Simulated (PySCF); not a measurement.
BeH6O2Si2, SMILES [SiH3][O][Be][O][SiH3]. Heavy atoms are numbered as in [Be:1]([O:2][SiH3:3])[O:7][SiH3:8]. Hydrogens are named by the atom that carries them.

The structure is a stationary point at B3LYP-D3(BJ)/def2-SVP. The structure was generated by enumeration; whether it is a known compound was not checked. One conformer was computed; it need not be the lowest.

Method: ωB97X/def2-TZVP run with PySCF.

ESP charges are fitted to the potential on shells at 1.4 to 2.0 van der Waals radii. Atomic charges (e), one atom of each kind:

| atom | meta-Löwdin | Löwdin | ESP fit | IAO | Mulliken |
|---|---|---|---|---|---|
| Be1 | 1.50 | [?] | 0.73 | 1.64 | 0.28 |
| O2 | -1.16 | [?] | -0.49 | -1.25 | -0.26 |
| Si3 (SiH3) | 0.79 | [?] | 0.34 | 0.93 | 0.28 |
| H on Si3 | -0.13 | [?] | -0.07 | -0.17 | -0.06 |

Complete the blanks. (Estimate from the structure and the level; the computed values follow.)


- Be1, Löwdin: 0.07
- O2, Löwdin: -0.06
- Si3 (SiH3), Löwdin: 0.18
- H on Si3, Löwdin: -0.05
